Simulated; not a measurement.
Reactions of C3H4F4, SMILES `FCCC(F)(F)F`.

Gas-phase electronic energies from the program, PBE0-D4/def2-TZVP geometries. CBS: MP2 limit from def2 TZ/QZ plus the TZ coupled-cluster correction, frozen cores. This one scheme is used for every species, atoms too. For atomizations the MP2-based limit and the directly extrapolated one differ by several kJ/mol either way, and by 10 to 25 for some Ge, Se and Sn compounds, so smaller differences from it don't rank the levels. Open shells (•) are unrestricted, without spin–orbit coupling. Spin–orbit coupling would lower the free atoms: a little for C, F. For Ga outer-core shells are correlated without core-valence functions, so the limit isn't a true one: a few kJ/mol of doubt a bond, and 10 to 20 or more in all where bonds break to atoms. Scalar relativity is left out up to krypton. One conformer a species, not always the lowest.

Task: Order these by ΔE at CCSD(T)/CBS, lowest first. (Best estimate.)
A. `FCCC(F)(F)F` → 3 C• + 4 F• + 4 H•
B. `FCCC(F)(F)F` + `C=C(O)O` → `C=C(O)OCF` + `CC(F)(F)F`
C. `FCCC(F)(F)F` + `[OH][GaH2]` → `FC(F)(F)C[O][GaH2]` + `CF`
D. `FCCC(F)(F)F` + `OB(Cl)Cl` → `FC(F)(F)OB(Cl)Cl` + `CCF`
E. `FCCC(F)(F)F` → `CC(F)(F)F` + `[CH]F`
F. `FCCC(F)(F)F` + `CF` → `FCCC(F)(F)CF` + H–F

Result: F (-7.8 kJ/mol), B (+18.7 kJ/mol), D (+39.0 kJ/mol), C (+58.7 kJ/mol), E (+362.5 kJ/mol), A (+4434.5 kJ/mol).

Largest T1 diagnostic: 0.018, for `[CH]F`.

Wall-clock times of runs on species here: PBE0-D4/def2-TZVP vibrational analysis (12 runs), 1.2 s to 4.6 min each. They ran on 2 to 4 threads of various AMD EPYC, Arm Neoverse and Intel Xeon processors (where recorded), plus one NVIDIA H100 GPU for one of the runs. Some shared hosts and GPUs; development build.
